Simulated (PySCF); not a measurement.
Isomers of C11H12, mass 144.094 u with the commonest isotopes. Theory: PySCF, PBE0-D3(BJ)/def2-SVP geometry optimisation, gas phase. One conformer each, none proved a minimum here; rigid rotors.

Question: Order these by radius of gyration √(Σ m r²/M), largest first.
A. `C=CC#C/C=C\C#CC(C)C`
B. `[CH:1]#[C:2][C:3](=[CH2:4])[CH2:5][C:6](=[CH2:7])/[CH:8]=[CH:9]/[CH:10]=[CH2:11]` with C2–C3–C5–C6 -53°, C3–C5–C6–C7 109°, C5–C6–C8–C9 0°, C8–C9–C10–C11 -179°
C. `[CH:1]#[C:2][c:3]1[cH:4][c:5]([CH3:6])[cH:7][cH:8][c:9]1[CH2:10][CH3:11]` with C8–C9–C10–C11 98°
D. `[CH3:1][CH2:2][C:3]1=[CH:4][CH2:5][c:6]2[cH:7][cH:8][cH:9][cH:10][c:11]21` with C1–C2–C3–C4 -105°

Answer: A (2.859 Å), B (2.624 Å), C (2.452 Å), D (2.324 Å).

Question: Order these by dipole moment, smallest first.
A. `[CH:1]#[C:2][c:3]1[cH:4][c:5]([CH3:6])[cH:7][cH:8][c:9]1[CH2:10][CH3:11]` with C8–C9–C10–C11 98°
B. `C=CC#C/C=C\C#CC(C)C`
C. `[CH:1]#[C:2][C:3](=[CH2:4])[CH2:5][C:6](=[CH2:7])/[CH:8]=[CH:9]/[CH:10]=[CH2:11]` with C2–C3–C5–C6 -53°, C3–C5–C6–C7 109°, C5–C6–C8–C9 0°, C8–C9–C10–C11 -179°

Answer: C (0.26 D), A (0.67 D), B (1.13 D).

Question: Order these by rotational constant A, largest first.
A. `[CH:1]#[C:2][c:3]1[cH:4][c:5]([CH3:6])[cH:7][cH:8][c:9]1[CH2:10][CH3:11]` with C8–C9–C10–C11 98°
B. `[CH2:1]=[CH:2][c:3]1[cH:4][cH:5][cH:6][c:7]([CH:8]2[CH2:9][CH2:10]2)[cH:11]1` with C1–C2–C3–C4 -1°, C6–C7–C8–C9 -34°
C. `[CH:1]#[C:2][C:3](=[CH2:4])[CH2:5][C:6](=[CH2:7])/[CH:8]=[CH:9]/[CH:10]=[CH2:11]` with C2–C3–C5–C6 -53°, C3–C5–C6–C7 109°, C5–C6–C8–C9 0°, C8–C9–C10–C11 -179°
D. `[CH3:1][CH2:2][C:3]1=[CH:4][CH2:5][c:6]2[cH:7][cH:8][cH:9][cH:10][c:11]21` with C1–C2–C3–C4 -105°
E. `C=CC#C/C=C\C#CC(C)C`

Answer: B (2940 MHz), D (1909 MHz), A (1760 MHz), C (1447 MHz), E (1220 MHz).

```tsv
SMILES	point group	Ia (u·Å²)	Ib (u·Å²)	Ic (u·Å²)	κ	μa (D)	μb (D)	μc (D)
C#CC(=C)CC(=C)/C=C/C=C	C1	349.26	738.42	896.52	-0.73	0.08	0.10	0.23
C#Cc1cc(C)ccc1CC	C1	287.18	604.18	841.47	-0.59	0.51	0.42	0.13
CCC1=CCc2ccccc21	C1	264.69	535.15	756.28	-0.56	0.43	0.48	0.07
C=CC#C/C=C\C#CC(C)C	C1	414.23	787.92	1153.83	-0.48	0.74	0.85	0.02
C=Cc1cccc(C2CC2)c1	–	171.89	838.14	970.33	-0.93	0.66	0.15	0.00
```

Cost: 5 timed runs behind this (PBE0-D3(BJ)/def2-SVP geometry optimisation; inputs of 23 atoms) took 3.1 to 13 min of wall time each (median 4 min), on 1 to 2 threads of Arm Neoverse V1 or Intel Xeon Platinum 8259CL (where recorded). Some hosts were shared, so the times are rough.
